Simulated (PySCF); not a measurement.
## Predicted spectroscopic data

All values are calculated (PySCF 2.14): NMR shieldings at PBE0/pcSseg-1/GIAO, geometry from GFN2-xTB. Non-relativistic, gas phase, averaged over atoms made equivalent by symmetry, fast rotation or ring inversion, a single conformation.

References, each an isolated molecule treated in the same way: 1H, 13C vs TMS. Splittings of carbon signals by F and P are missing where no couplings were computed. Where no couplings were computed, multiplicities follow the n + 1 count of equivalent neighbours, and m marks all less simple cases (inequivalent or close neighbours, rings, F or P nearby). Shifts are as computed. Against solution values, carbons near 30 ppm lie about +3 ppm off and those near 130 ppm about +5 ppm. Of 1211 compounds with measured shifts, 218 miss one by over three times the rms of a fit or turn the order of signals round; such compounds aren't used in these exercises.

Compound 1 (C₇H₆O₄). 1H NMR (400 MHz, computed): δ 7.81 (d, 1H), 7.07 (s, 1H), 6.90 (d, 1H), 4.16 (s, 3H). 13C{1H} NMR (computed): δ 171.1 (C), 164.3 (C), 161.1 (CH), 148.8 (C), 125.9 (CH), 109.4 (CH), 54.6 (CH3). Structure: `O=c1occc(C(OC)=O)c1`.

Compound 2 (C₆H₉FSi). 1H NMR (400 MHz, computed): δ 6.14 (br s, 1H), 5.80 (br s, 1H), 5.39 (m, 1H), 4.52 (m, 1H), 4.49 (m, 1H), 2.69 (d, 1H), 2.24 (s, 3H). 13C{1H} NMR (computed): δ 149.1 (C), 137.7 (CH2), 91.4 (CH), 87.3 (C), 79.6 (CH), 28.5 (CH3). Structure: SMILES C#C[C@H](F)[SiH2]C(=C)C.

Compound 3 (C₉H₉PSi). 1H NMR (400 MHz, computed): δ 9.79 (m, 1H), 8.72 (m, 1H), 8.48 (m, 1H), 8.31 (m, 1H), 8.08 (m, 1H), 7.91 (m, 1H), 4.76 (s, 3H). 13C{1H} NMR (computed): δ 175.8, 160.5, 144.7, 140.5, 138.3, 137.3, 136.2, 134.5, 130.3. Structure: `[SiH3]c1cpc2ccccc2c1`.

Run times: 3 timed runs behind this (PBE0/pcSseg-1 NMR shielding; inputs of 17 to 20 atoms) took 55 to 72 s of wall time each, on one thread of Arm Neoverse N1 or Arm Neoverse V2 (where recorded). Some hosts were shared, so the times are rough.
